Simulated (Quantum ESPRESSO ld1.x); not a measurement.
Results of a calculation; reference values are marked as such.
One sound ld1.x (Quantum ESPRESSO 7.5) input for the lawrencium ion Lr+ gives E = -37531.003 hartree in 31 iterations:

```
 &input
    zed=103.0,
    iswitch=1,
    rel=1,
    lsd=1,
    dft='PW',
    config='[Rn] 5f14 7s2',
    verbosity='high',
    prefix='ld1',
    max_out_wfc=37,
    file_charge='ld1.rho',
 /
```

Changed or added lines, one case at a time, and what came of them:

- beta=0.001: not converged. So little new potential is mixed in that the limit of 200 iterations comes first; the energy is off by +0.000506 hartree.
- dft='PW91': silently wrong. The run ends normally, but in this build (ld1.x 7.5) Etot and Exc of a spin-polarised run lack the gradient corrections of exchange and correlation and come out near their LSDA values (nitrogen, PBE: -54.132 hartree against -54.536 from two other codes). The eigenvalues and orbitals are those of the GGA; the energies must not be used.
- atom='Jo' (without zed): crashed. The symbol names no element; the program warns, takes a nuclear charge of zero and dies without a result.
- rel=4: refused. The program stops in ld1_readin with "wrong rel": rel takes 0, 1 or 2.
- xmin=-14.0: usable despite the warning. The mesh starts very near the nucleus, where rounding noise provokes warnings (final residual 6e-13); the energy differs from the default mesh by -0.001618 hartree, which is rather the error of the default start.
- lsd=2: refused. The program stops in ld1_readin with "lsd not correct": lsd takes 0 or 1.
- config='[Rn] 5f14 7s2 7d-1': harmless. A negative occupation marks a state as unused; the result equals that of the sound run.
